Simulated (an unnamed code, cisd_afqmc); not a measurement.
System: SiHF, charge 0, singlet. SiHF (SMILES F[SiH]).
B3LYP-D3(BJ)/def2-TZVP minimum from the unnamed code:
```
Si
F 1 1.6199
H 1 1.5380 2 96.45
```

Atomisation energy term by term, kcal/mol (programs: unnamed code, cisd_afqmc). Radicals and triplets start from unrestricted determinants; spin-orbit coupling is neglected. Cores are frozen in correlated methods. Rows without X2C or -DK are non-relativistic. AFQMC/CISD: phaseless, guided by CISD from CCSD amplitudes; bars are statistical, one sigma. Outlying blocks are dropped, and bars are widened where a walk drifts. Over all cases where full CI ran beside it in this data, AFQMC minus full CI had a median of +0.1 mEh and passed +0.4 mEh in a tenth of the cases. CBS(X,Y): correlation extrapolated as X^-3, Hartree-Fock from the larger set (Q,5: extrapolated as (X+1)exp(-9√X)). A bracket is a step between two methods taken in the basis named. 'core' is core correlation in cc-pwCVTZ (1s frozen past Ne), 'X2C' scalar relativity in cc-pVTZ-DK, both at CCSD(T). For partners of very few electrons the exact lower level stands in for a higher one. The restricted determinant of HFSi (F[SiH], singlet) is unstable towards broken spin symmetry in at least one set run.

```json
[
 {"term": "Hartree-Fock", "basis": "CBS(cc-pV(Q+d)Z,cc-pV(5+d)Z)", "kcal/mol": "156.26"},
 {"term": "CCSD correlation", "basis": "CBS(cc-pV(Q+d)Z,cc-pV(5+d)Z)", "kcal/mol": "60.29"},
 {"term": "(T)", "basis": "CBS(cc-pV(Q+d)Z,cc-pV(5+d)Z)", "kcal/mol": "3.84"},
 {"term": "CCSDT(Q) - CCSD(T)", "basis": "cc-pV(Q+d)Z", "kcal/mol": "-0.07"},
 {"term": "CCSDTQ - CCSDT(Q)", "basis": "cc-pV(D+d)Z", "kcal/mol": "-0.04"},
 {"term": "core correlation", "basis": "cc-pwCVTZ", "kcal/mol": "0.16"},
 {"term": "scalar relativity", "basis": "X2C, cc-pVTZ-DK", "kcal/mol": "-0.40"},
 {"term": "minus zero-point energy", "basis": "B3LYP-D3(BJ)/def2-TZVP, harmonic", "kcal/mol": "-5.23"},
 {"term": "sum: D0", "basis": "", "kcal/mol": "214.8"}
]
```

The step beyond CCSD(T) by other levels: CCSDTQ in cc-pV(D+d)Z 0.30; AFQMC/CISD in cc-pV(D+d)Z 0.46 ± 0.25; CCSDT(Q) in cc-pV(D+d)Z 0.34; CCSDT(Q) in cc-pV(T+d)Z -0.05 kcal/mol.
